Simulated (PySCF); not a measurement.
C3H9NSi, SMILES C/N=C/[SiH2]C.

Geometry: r2SCAN-D4/def2-SVP. The structure was generated by enumeration; whether it is a known compound was not checked. One conformer was computed; it need not be the lowest.

Two levels are set side by side: TDA-PBE/def2-SVPD (PySCF) and TDA-B3LYP/def2-SVPD (PySCF). Vertical, same geometry. The lowest singlet is HOMO→LUMO 99 % with PBE and HOMO→LUMO 99 % with the other functional; states are paired by order. Differences are taken from unrounded values.

| quantity | TDA-B3LYP |
|---|---|
| lowest singlet excitation (eV) | 4.47 |
| lowest triplet excitation (TDA) (eV) | 3.60 |
| first bright state (f over 0.05) (eV) | 6.70 |
| its oscillator strength | 0.09 |

Problem. What does TDA-PBE give, and how far is it from TDA-B3LYP? (An estimate is asked for; the answer gives what the named calculation found.)

Solution. 
```
quantity                               TDA-PBE  TDA-PBE minus TDA-B3LYP
-------------------------------------  -------  -----------------------
lowest singlet excitation (eV)            4.30                    -0.17
lowest triplet excitation (TDA) (eV)      3.43                    -0.17
first bright state (f over 0.05) (eV)     5.96                    -0.73
its oscillator strength                   0.06                    -0.03
```

Functionals without exact exchange tend to place singlet excitations lower, as here. Differences between two approximate levels are no errors against the true value.

Rough cost on one machine, each run with all the roots and properties that it gave: TDA-B3LYP against TDA-PBE about 2 times.
